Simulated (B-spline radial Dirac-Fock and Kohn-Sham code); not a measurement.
**Photoemission from Hs at 1200 eV, detector at θ = 90°, φ = 0°**

System: the Hs atom, [Rn] 5f14 6d6 7s2 (predicted ground configuration). Level of theory: Dirac-Hartree-Slater photoionisation with a Latter tail; cross sections with all multipoles, angular parameters from the dipole term and its interference with E2; a radial B-spline solver. Thresholds are orbital energies of the model. For linearly polarised light dσ/dΩ = σ/(4π) [1 + β P₂(cos θ) + (δ + γ cos²θ) sin θ cos φ], with θ from the polarisation vector and φ the angle between the beam and the projection of the electron momentum on the plane normal to the polarisation. The dipole factor is 1 + βP₂ and the non-dipole term is the rest of the bracket. Open shells are filled statistically over j.

```csv
subshell,threshold (eV),σ (kb),β,γ,δ,dipole factor,non-dipole term,dσ/dΩ (kb/sr)
4f5/2,874.4,1070,0.37,-0.05,-0.010,0.814,-0.010,68.5
4f7/2,844.7,1390,0.40,-0.06,-0.011,0.799,-0.011,87.0
5s,650.6,15.5,0.35,0.47,0.022,0.826,+0.022,1.05
5p1/2,554.2,9.67,0.02,0.30,0.062,0.991,+0.062,0.810
5p3/2,385.8,64.0,0.55,0.30,0.052,0.723,+0.052,3.94
5d3/2,243.8,67.3,0.35,0.24,0.056,0.825,+0.056,4.72
5d5/2,219.3,108,0.93,0.29,0.027,0.533,+0.027,4.82
5f5/2,54.02,122,0.87,-0.03,0.007,0.566,+0.007,5.55
5f7/2,49.23,156,0.92,-0.04,0.010,0.539,+0.010,6.82
6s,110.7,4.39,0.68,0.61,0.012,0.660,+0.012,0.235
6p1/2,77.63,2.51,0.35,0.69,0.000,0.825,0.000,0.165
6p3/2,45.50,12.4,0.77,0.35,0.021,0.613,+0.021,0.628
6d3/2,9.42,4.13,0.54,0.25,0.024,0.732,+0.024,0.248
6d5/2,7.21,5.81,1.08,0.26,0.008,0.458,+0.008,0.216
7s,9.76,0.510,0.73,0.62,0.011,0.634,+0.011,0.0262
```

Values without a named source are computed, but for edge energies of neutral atoms, which are taken from tables.
